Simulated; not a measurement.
Q: These are the eigenvalues of the occupied orbitals of an atom or ion with whole-number occupations (Ry). All-electron calculation, Dirac Kohn-Sham, BLYP, spin-unpolarised, spherical densities, point nucleus. Program: a radial shooting solver on a logarithmic mesh with Libxc functionals.

1s1/2: -13487.14
2s1/2: -2716.106
2p1/2: -2628.829
2p3/2: -1905.941
3s1/2: -722.8705
3p1/2: -684.2806
3p3/2: -510.1390
3d3/2: -455.6327
3d5/2: -425.3741
4s1/2: -203.7335
4p1/2: -185.7131
4p3/2: -136.4821
4d3/2: -110.1379
4d5/2: -102.0838
4f5/2: -67.46315
4f7/2: -65.11270
5s1/2: -51.43300
5p1/2: -43.63153
5p3/2: -29.76012
5d3/2: -18.88097
5d5/2: -16.91017
6s1/2: -8.69319
6p1/2: -6.02022
5f5/2: -4.23221
5f7/2: -3.83885
6p3/2: -3.31856
7s1/2: -0.59448
6d3/2: -0.52593
6d5/2: -0.34957

Which element is it, and in what charge state? The configuration may be excited. Open shells, if any, are shared by 2j + 1.

A: Z = 110, darmstadtium, charge 0: Ds in [Rn] 5f14 6d9 7s1. The list shows which subshells hold electrons but not how many an open one holds; the 1s level, -6743.6 hartree, gives Z - s = 116.1 by -(Z - s)^2/2, which with screening and relativity narrows Z to a few neighbours, and the depths of the outer levels then fix element, charge and occupations together.

Time and hardware: the run behind this took 0.31 s of wall time on one thread (processor not recorded).
